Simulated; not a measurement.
Results of a calculation; reference values are marked as such.
Mean orbital radii <r> (bohr) of the francium ion Fr+, [Rn], at several levels of relativity; Dirac values are averaged over j with weights 2j + 1. Spin-unpolarised spherical Kohn-Sham, LDA (Slater exchange, Perdew-Wang correlation), point nucleus unless stated (finite: rms radius 5.6951 fm), a radial shooting solver on a logarithmic mesh with Libxc functionals. A level marked "c x" has the speed of light scaled by that factor and shares open shells by 2j + 1; other Dirac levels either fill j = l - 1/2 first or share by 2j + 1.

| shell | non-rel. | scalar-rel. | Dirac, 2j+1 shares | Dirac, c x 1.5 | change of magnitude, last against first (%) |
|---|---|---|---|---|---|
| 3d | 0.1506 | 0.1484 | 0.1484 | 0.1496 | -0.69 |
| 4s | 0.3945 | 0.3503 | 0.3501 | 0.3759 | -4.70 |
| 4p | 0.3952 | 0.3754 | 0.3734 | 0.3858 | -2.37 |
| 4d | 0.3946 | 0.3916 | 0.3918 | 0.3932 | -0.36 |
| 4f | 0.3898 | 0.3972 | 0.3978 | 0.3930 | +0.82 |
| 5s | 0.8396 | 0.7491 | 0.7499 | 0.8022 | -4.45 |
| 5p | 0.8851 | 0.8473 | 0.8442 | 0.8675 | -1.98 |
| 5d | 1.022 | 1.035 | 1.037 | 1.027 | +0.52 |
| 6s | 1.975 | 1.755 | 1.760 | 1.887 | -4.46 |
| 6p | 2.289 | 2.234 | 2.228 | 2.263 | -1.15 |
| 7s (empty) | 5.026 | 4.560 | 4.574 | 4.844 | -3.62 |
| 5f (empty) | 5.267 | 14.89 | 14.71 | 12.72 | +141.59 |

Cost: 4 timed runs behind this needed 0.12 to 0.21 s of wall time each, on one thread of Intel Xeon Platinum 8559C. The hosts were shared with other jobs, which can slow a run.
